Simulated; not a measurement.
Program: an electronic-structure code.

The input (input.yaml):

```yaml
crystal:
  periodic: [false, false, false]
  atoms:
    - { symbol: Si, position_ang: [-0.179897, 0.382101, -0.032017] }
    - { symbol: H, position_ang: [-0.460076, 0.68684, 1.413665] }
    - { symbol: "N", position_ang: [1.539244, 0.472651, -0.225488] }
    - { symbol: H, position_ang: [2.107054, -0.060024, 0.43821] }
    - { symbol: H, position_ang: [1.909651, 0.353359, -1.17034] }
    - { symbol: "N", position_ang: [-0.79574, 1.427065, -1.280355] }
    - { symbol: H, position_ang: [-1.802524, 1.452383, -1.44285] }
    - { symbol: H, position_ang: [-0.398812, 2.365253, -1.352981] }
    - { symbol: "N", position_ang: [-0.932761, -1.209327, -0.22294] }
    - { symbol: H, position_ang: [-1.723514, -1.422213, 0.389902] }
    - { symbol: H, position_ang: [-1.135504, -1.53116, -1.173381] }
    - { symbol: S, position_ang: [1.617835, -3.195116, 0.745005] }
    - { symbol: H, position_ang: [0.51742, -2.438047, 0.345693] }
    - { symbol: H, position_ang: [1.067125, -3.487668, 1.953474] }
basis:
  gaussian: { orbitals: "6-31G*" }
hamiltonian:
  xc: pbe
neb:
  order_check: false
  images: 9
  f_tol: 0.2
  max_iterations: 8
  final_atoms:
    - { symbol: Si, position: [-0.21024946, -0.77313012, -0.37511646] }
    - { symbol: H, position: [2.07558317, 1.05795477, 2.00702564] }
    - { symbol: "N", position: [1.47197517, -0.38714091, -0.13679913] }
    - { symbol: H, position: [2.14781953, -1.1484928, -0.07092426] }
    - { symbol: H, position: [1.85663161, 0.39857085, -0.66327066] }
    - { symbol: "N", position: [-0.99334611, 0.76513839, -0.20154761] }
    - { symbol: H, position: [-2.00668212, 0.78673233, -0.32351351] }
    - { symbol: H, position: [-0.71809116, 1.33108811, 0.60254607] }
    - { symbol: "N", position: [-0.92101396, -1.40837426, -1.83660678] }
    - { symbol: H, position: [-0.66536541, -2.35573783, -2.11770551] }
    - { symbol: H, position: [-0.93166845, -0.7864692, -2.64803069] }
    - { symbol: S, position: [-0.44814362, -2.38220269, 1.07078367] }
    - { symbol: H, position: [-1.60687686, -2.84181913, 0.52882517] }
    - { symbol: H, position: [2.27892866, 1.5399795, 2.54993104] }
  initial_path: idpp
```

Command:

```bash
$ dft run input.yaml --threads 2 --pin off --max-ram 3072MiB --backend cpu --events-out ev --progress --plain --runs-dir out
```

Q: Does this input run?

A: The input was rejected before any iteration.

```
Error: 14 input errors — fix all and re-run
  1. invalid value for `neb.final_atoms`: atom 0 takes position alone, and under basis.gaussian position_ang alone
  2. invalid value for `neb.final_atoms`: atom 1 takes position alone, and under basis.gaussian position_ang alone
  3. invalid value for `neb.final_atoms`: atom 2 takes position alone, and under basis.gaussian position_ang alone
  4. invalid value for `neb.final_atoms`: atom 3 takes position alone, and under basis.gaussian position_ang alone
  5. invalid value for `neb.final_atoms`: atom 4 takes position alone, and under basis.gaussian position_ang alone
  6. invalid value for `neb.final_atoms`: atom 5 takes position alone, and under basis.gaussian position_ang alone
  7. invalid value for `neb.final_atoms`: atom 6 takes position alone, and under basis.gaussian position_ang alone
[...]
 12. invalid value for `neb.final_atoms`: atom 11 takes position alone, and under basis.gaussian position_ang alone
 13. invalid value for `neb.final_atoms`: atom 12 takes position alone, and under basis.gaussian position_ang alone
 14. invalid value for `neb.final_atoms`: atom 13 takes position alone, and under basis.gaussian position_ang alone
```

The PBE/6-31G* path search behind this (14 atoms in its input) lasted 0.03 s of wall time on 2 threads of Arm Neoverse V1. The host was shared, and the program was a development build.
